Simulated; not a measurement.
Values are calculated unless marked as measured or tabulated.
The californium ion Cf2+ inside a hard spherical wall (all orbitals vanish at R), configuration held at [Rn] 5f10 and not refilled when levels cross. Code: a radial shooting solver on a logarithmic mesh with Libxc functionals. Model: scalar-relativistic Kohn-Sham, LDA (Slater exchange, Perdew-Wang correlation), spin-polarised, spherical densities, finite nucleus; open shells are filled with parallel spins first (spin-orbit coupling, left out, can overturn this in heavy ions); Fermi nuclear charge, rms radius 5.84 fm (estimated from 0.836 A^(1/3) + 0.57 fm). Eigenvalues in eV for spin up, with the zero of energy where the potential of the charges vanishes at infinity; a dash marks a level that is unbound or too diffuse for the functional's potential to be trusted. A positive occupied level is held by the wall or, in an anion where self-interaction has pushed it up, behind a barrier. The pressure on the wall is -dE/dV.

| R (bohr) | E (hartree) | kinetic (hartree) | e(5d) | e(6s) | e(6p) | e(5f) | e(7s, empty) | e(6d, empty) | pressure (GPa) |
|---|---|---|---|---|---|---|---|---|---|
| free | -32896.4500 | 39750.114 | -141.76 | -71.685 | -39.384 | -19.502 | -15.610 | -13.593 | 0 |
| 20 | -32896.4500 | 39750.114 | -141.76 | -71.685 | -39.384 | -19.502 | -15.610 | -13.593 | < 0.0001 |
| 12 | -32896.4500 | 39750.114 | -141.76 | -71.685 | -39.384 | -19.502 | -15.610 | -13.593 | < 0.0001 |
| 10 | -32896.4500 | 39750.114 | -141.76 | -71.685 | -39.384 | -19.502 | -15.609 | -13.593 | < 0.0001 |
| 8 | -32896.4500 | 39750.114 | -141.76 | -71.684 | -39.383 | -19.501 | -15.588 | -13.583 | 0.000862 |
| 7 | -32896.4499 | 39750.115 | -141.75 | -71.679 | -39.378 | -19.496 | -15.508 | -13.549 | 0.00897 |
| 6 | -32896.4493 | 39750.121 | -141.72 | -71.648 | -39.352 | -19.461 | -15.167 | -13.401 | 0.104 |
| 5 | -32896.4433 | 39750.178 | -141.50 | -71.469 | -39.195 | -19.262 | -13.795 | -12.794 | 1.43 |
| 3.5 | -32896.2130 | 39751.897 | -138.07 | -68.739 | -36.455 | -16.111 | -0.421 | -6.573 | 111 |
| 3 | -32895.6236 | 39755.583 | -133.00 | -64.733 | -31.868 | -11.404 | 16.935 | 1.705 | 544 |
| 2 | -32884.5734 | 39807.869 | -94.153 | -26.361 | 18.540 | 27.912 | 165.13 | 76.899 | 19900 |

Timing: 11 timed runs behind this needed 0.3 to 0.39 s of wall time each (median 0.37 s), on one thread (processor not recorded).
